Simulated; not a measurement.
Numerical settings for the thorium ion Th2+, [Rn] 5f1 6d1. All-electron calculation, Dirac Kohn-Sham, PBE, spin-unpolarised, spherical densities, finite nucleus; open shells fill j = l - 1/2 first; Fermi nuclear charge, rms radius 5.7848 fm. Program: a radial shooting solver on a logarithmic mesh with Libxc functionals. The defaults (mesh step 0.008 in ln r, mesh end at 40 bohr or more with all orbitals vanishing there, Anderson mixing 0.5 over 9 steps, residual threshold near 1e-9 with the energy settled to 1e-9 hartree or 1e-11 of itself, here a cap of 58 iterations) give E = -26521.468 hartree and 5f5/2 at -13.725 eV in 14 iterations. Run on one thread of a shared host, so times are rough (Intel(R) Xeon(R) Platinum 8488C): 0.23 s of CPU time, 0.23 s wall, 14 iterations on 2299 mesh points. Changes against that run (0 stands for a change within the tolerance of the run):

setting                     iterations  converged  E (mhartree)  e(5f5/2) (meV)  CPU (s)
mesh step in ln r 0.012             14        yes             0               0     0.17
mesh step in ln r 0.12               4         no      diverged               -     0.01
mesh step in ln r 0.005             14        yes             0               0     0.39
mesh end (bohr) 5                   14        yes         +48.5       +1.04e+03     0.23
mesh end (bohr) 400                 14        yes             0               0     0.27
residual threshold 1e-05            11        yes             0           +0.47     0.23
residual threshold 0.001             9        yes             0           +3.91     0.21
mixing 2.5                          18        yes             0               0     0.41
linear mixing, mixing 0.05          58         no         +1.95            -261      1.1
linear mixing, mixing 0.8           51        yes             0               0     0.99
mixing history 20                   19        yes             0               0     0.45
iteration cap 3                      3         no         +49.6            +647     0.12

Settings that end as converged yet miss the energy by more than 1 mhartree: mesh end (bohr) 5 (+0.0485 hartree). A mesh that ends early acts as a hard wall.
